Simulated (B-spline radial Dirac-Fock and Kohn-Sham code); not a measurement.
These are calculated numbers from a B-spline atomic structure program; the model is multi-electron Dirac-Fock with separately optimised hole states, Breit and Lamb-shift corrections added in first order. Free neutral atoms.

Q: Order these X-ray lines by photon energy, lowest first.
A. Lr Mβ
B. Tb Lγ4
C. Cs Lβ4
D. Po Lℓ
E. Tb Lβ2
F. Ho Lγ2

A: A (4498.2 eV), C (4651.5 eV), E (7359.9 eV), B (8688.2 eV), F (9045.9 eV), D (9648.5 eV).
